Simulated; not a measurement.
The numbers below are computed, except where a source is named.
Isoelectronic series with 12 electrons, all held in the configuration [Ne] 3s2, which need not be the ground one along the series. Code: a radial shooting solver on a logarithmic mesh with Libxc functionals. Model: scalar-relativistic Kohn-Sham, LDA (Slater exchange, Perdew-Wang correlation), spin-polarised, spherical densities, finite nucleus; Fermi nuclear charge, rms radius of each element as measured or else 0.836 A^(1/3) + 0.57 fm. Total energies (hartree) and mean radii <r> (bohr) (* marks an orbital that is empty in some or all of the ions):

ion    E (hartree)     3p*      3s       2p       2s
Hf60+  -10884.9153  0.1857  0.1900  0.07049  0.07930
Ta61+  -11223.1608  0.1827  0.1867  0.06935  0.07791
W62+   -11567.7435  0.1797  0.1835  0.06825  0.07655
Re63+  -11918.7650  0.1768  0.1803  0.06718  0.07523
Os64+  -12276.2687  0.1740  0.1773  0.06614  0.07394
Ir65+  -12640.4303  0.1713  0.1743  0.06513  0.07267
Pt66+  -13011.2615  0.1687  0.1714  0.06414  0.07144
Au67+  -13388.9092  0.1661  0.1686  0.06318  0.07024
Hg68+  -13773.4367  0.1636  0.1659  0.06224  0.06906
Tl69+  -14164.9952  0.1612  0.1632  0.06132  0.06791
Pb70+  -14563.6500  0.1588  0.1606  0.06043  0.06679
Bi71+  -14969.5449  0.1565  0.1580  0.05956  0.06569
Po72+  -15382.7459  0.1543  0.1555  0.05871  0.06461
At73+  -15803.5585  0.1521  0.1530  0.05788  0.06355
Rn74+  -16231.5586  0.1499  0.1507  0.05706  0.06251
Fr75+  -16667.6349  0.1478  0.1483  0.05627  0.06150
Ra76+  -17111.5263  0.1458  0.1460  0.05550  0.06050
Ac77+  -17563.6870  0.1438  0.1438  0.05474  0.05952

Time and hardware: 18 timed runs behind this took 0.13 to 5.2 s of wall time each (median 0.14 s), on one thread of Arm Neoverse N1. The hosts were shared with other jobs.
